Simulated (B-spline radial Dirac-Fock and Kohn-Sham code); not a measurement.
Run log: At³⁺

ΔSCF core binding energies without Breit or QED terms, calculated with an atomic code on a B-spline grid. Keys: rel is the Hamiltonian (dirac, or spin-free x2c and nr, where L3 and M5 stand for the whole 2p and 3d shells), method is hf or an exchange,correlation pair (spin-unpolarised, also for the hole states), nuc the nuclear model, radius_factor scales its radius, rmax is the box in bohr, h the logarithmic mesh step, order the B-spline order, points the quadrature points per cell, c_factor scales the speed of light, and damp, ndamp, maxit and tol steer the iteration. The run stops when the commutator error falls below 10·tol·max(1, Z/10), or the numerical noise floor, and the energy has settled to about 1e-8 Ha; the virial ratio is −V/T.

Input (task.json):

```json
{"items": [{"Z": 85, "q": 3, "cfg": [[1, 0, 2], [2, 0, 2], [2, 1, 6], [3, 0, 2], [3, 1, 6], [3, 2, 10], [4, 0, 2], [4, 1, 6], [4, 2, 10], [4, 3, 14], [5, 0, 2], [5, 1, 6], [5, 2, 10], [6, 0, 2], [6, 1, 2]], "A": 210, "rrms": 5.5391, "do": "settings", "holes": ["K", "L3", "M5"],
  "settings": [{"rel": "dirac", "method": "hf", "nuc": "fermi", "radius_factor": 0.5, "rmax": 45.0, "h": 0.3, "order": 8, "points": 10, "c_factor": 1.0, "maxit": 60, "damp": 0.5, "ndamp": 3, "tol": 1e-08}]}]}
```

Command: `python xray2_run.py task.json out`

Ground-state iterations:

```
iter   energy (Ha)        error
   1   -22911.29454385  2.56e+00
   2   -22912.98437484  1.09e-01
   3   -22913.05011784  4.25e-02
   4   -22913.05822147  1.92e-02
   5   -22913.05962902  3.28e-03
   6   -22913.05971905  4.51e-04
   7   -22913.05972058  6.93e-05
   8   -22913.05972064  2.39e-05
   9   -22913.05972065  1.47e-06
  10   -22913.05972065  1.06e-07
```

The ground state converged in 10 iterations, with total energy -22913.05972 Ha, virial ratio 1.84756 and highest orbital energy -35.56 eV. ΔSCF binding energies: K (1s) 96376.1 eV, L3 (2p3/2) 14290.9 eV, M5 (3d5/2) 2825.9 eV.
